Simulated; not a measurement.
HTe, charge +1, singlet, geometry from GFN2-xTB (a state made from the parent by changing its charge) (core potentials on Te); PBE0/def2-SVP run with an electronic-structure code.

The input:
Input:
```yaml
crystal:
  periodic: [false, false, false]
  atoms:
    - {symbol: Te, position_ang: [-0.00000000, -0.00000000, -0.03170929]}
    - {symbol: H, position_ang: [0.00000000, 0.00000000, 1.64888305]}
basis:
  gaussian:
    orbitals: def2-SVP
    symmetry_tolerance_ang: 0.01
hamiltonian:
  xc: pbe0
total_charge: 1
```

The log (banner, timings and long lists left out):

```
Functional definition: PBE0
384 factors; integrals over basis functions are off by at most 6.3e-4 eV
mean field evaluation 1: about -7298.1540 eV, gradient 8.8e0 eV
mean field evaluation 2: about -7298.3287 eV, gradient 4.2e0 eV
mean field evaluation 4: about -7298.3663 eV, gradient 2.9e-1 eV
mean field evaluation 8: about -7298.3643 eV, gradient 1.4e-3 eV
mean field evaluation 16: about -7298.3642 eV, gradient 1.2e-1 eV
mean field -7298.36428199 eV, -268.2099403540 hartree, gradient 1.6e-5 eV, S^2 0.000000; 1 other end points of the search recorded, 0 dependent functions left out
reference -7298.36429809 eV, -268.2099409458 hartree; 12, 12 occupied and 19, 19 virtual orbitals, 384 factors
Total energy: -7298.36429809 eV, -268.2099409458 hartree
```
